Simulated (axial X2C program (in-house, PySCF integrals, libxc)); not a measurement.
# Which molecule has these constants?

All values come from calculations with an axial X2C code built on PySCF integrals, spin-free (one-electron X2C) or two-component (2c: spin–orbit coupling with atomic mean-field Coulomb and Gaunt terms, which also bring small scalar terms), in Dyall basis sets with cores contracted in-house; open shells are unrestricted.

A two-component CCSD(T) calculation in a Dyall 3-zeta basis gave Re = 3.068 Å, ωe = 152.5 cm⁻¹, De = 0.87 eV, Ω = 1/2.

**Question.** Which molecule is it?
A. NaAt⁻
B. NaI⁻
C. NaBr⁻
D. NaCl⁻
E. NaF⁻

**Answer.** A. The others have NaCl⁻ 2.524 Å and 265.3 cm⁻¹ (Ω = 1/2); NaBr⁻ 2.697 Å and 209.1 cm⁻¹ (Ω = 1/2); NaI⁻ 2.955 Å and 171.7 cm⁻¹ (Ω = 1/2); NaF⁻ 2.021 Å and 431.0 cm⁻¹ (Ω = 1/2).

Frozen shells (counts by l): NaAt⁻ At 5s4p3d1f, Na 2s1p, 9 electrons correlated; NaCl⁻ Cl 2s1p, Na 2s1p, 9 electrons correlated; NaBr⁻ Br 3s2p1d, Na 2s1p, 9 electrons correlated; NaI⁻ I 4s3p2d, Na 2s1p, 9 electrons correlated; NaF⁻ Na 2s1p, F 1s, 9 electrons correlated. Coupled cluster in natural virtuals with an MP2 remainder. Where the outer core of a metal is frozen, bonds come out longer and ionisation energies lower.

Each entry is the lowest single determinant of a limited PBE0 search at one distance. De goes to single-determinant-based atoms at the same level (for ions the charge split of lowest energy) and is withheld (n/a) where an atom does not fit its ground term or J level. Main or longest-lived isotopes.

Run times: 5 timed runs behind this (inputs of 2 atoms) needed 18 to 51 s of wall time each (median 26 s), on one thread of Arm Neoverse V1 or Arm Neoverse V2 (where recorded). Some hosts were shared, so the times are rough.
